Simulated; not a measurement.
Reactions of CH7NSeSi (`C[SiH](N)[SeH]`).

Gas-phase electronic energies from the program, PBE0-D4/def2-TZVP geometries. CBS: MP2 limit from def2 TZ/QZ plus the TZ coupled-cluster correction, frozen cores. This one scheme is used for every species, atoms too. Functionals use def2-TZVPP. B3LYP here is the variant with VWN-RPA as its local correlation; programs differ in this. No spin–orbit coupling; open shells (•) take unrestricted orbitals. Spin–orbit coupling would lower the free atoms: a little for C, Si; clearly for Se. Elements past krypton have def2 core potentials. For Br, Ge, Nb, Se outer-core shells are correlated without core-valence functions, so the limit isn't a true one: a few kJ/mol of doubt a bond, and 10 to 20 or more in all where bonds break to atoms. Scalar relativity is left out up to krypton. One conformer a species, not always the lowest.

```
                                                                                       reaction  B3LYP-D4 (kJ/mol)  PBE-D4 (kJ/mol)  MP2/CBS(def2) (kJ/mol)
                                                      `C[SiH](N)[SeH]` + H₂ → `C[SiH2]N` + H₂Se                 53               59                      68
`C[SiH](N)[SeH]` + `[CH3][Nb](=[NH])([NH2])[F]` → `C[N]=[Nb]([CH3])([NH2])[F]` + `N[SiH2][SeH]`                 53               52                      54
        `C[SiH](N)[SeH]` + `N[Si@H](F)[Si@@H](N)F` → `C[Si@H](N)[Si@@H](N)F` + `N[SiH](F)[SeH]`                  6                5                       6
                                   `C[SiH](N)[SeH]` + `C=C(C)O` → `C/C(O)=C\[SeH]` + `C[SiH2]N`                123              121                     128
                              `C[SiH](N)[SeH]` + `FB[SiH2]Cl` → `C[SiH](N)BF` + `Cl[SiH2][SeH]`                 21               20                      20
                    `C[SiH](N)[SeH]` + `C[O][GeH2][CH3]` → `C[O][GeH]([CH3])[SeH]` + `C[SiH2]N`                  1                3                       5
                                         `C[SiH](N)[SeH]` + silanol → `C[SiH](N)O[SiH3]` + H₂Se                -65              -48                     -54
                                                   `C[SiH](N)[SeH]` + H₂S → `C[SiH](N)S` + H₂Se                  3                2                       6
                                               `C[SiH](N)[SeH]` + HBr → `N[SiH]([SeH])Br` + CH₄               -108             -108                    -115
                                                  `C[SiH](N)[SeH]` → C• + 7 H• + N• + Se• + Si•               3733             3763                    3760
```

(1) Give the CCSD(T)/CBS values in the same order. (Estimate.)

Largest T1 diagnostic: 0.020, for `[CH3][Nb](=[NH])([NH2])[F]`.

## Answers

(1) Computed: 57, 58, 5, 126, 19, 5, -60, 5, -108, 3741 kJ/mol.

Wall-clock times of runs on species here (2 to 15 atoms): PBE-D4/def2-TZVPP single point (24 runs), 0.1 to 27 s each on 2 to 4 threads, plus one NVIDIA H100 GPU for 5 of the runs; B3LYP-D4/def2-TZVPP single point (24 runs), 0.1 to 21 s each on 2 to 4 threads, plus one NVIDIA H100 GPU for 5 of the runs; PBE0-D4/def2-TZVP relaxation (24 runs), 0.15 s to 4.8 min each on 2 to 4 threads, plus one NVIDIA H100 GPU for 5 of the runs; PBE0-D4/def2-TZVP vibrational analysis (16 runs), 0.15 s to 3.1 min each on 2 to 4 threads, plus one NVIDIA H100 GPU for one of the runs. They ran on various AMD EPYC, Arm Neoverse and Intel Xeon processors (where recorded). Some hosts and some GPUs were shared with other jobs. The program was a development build.
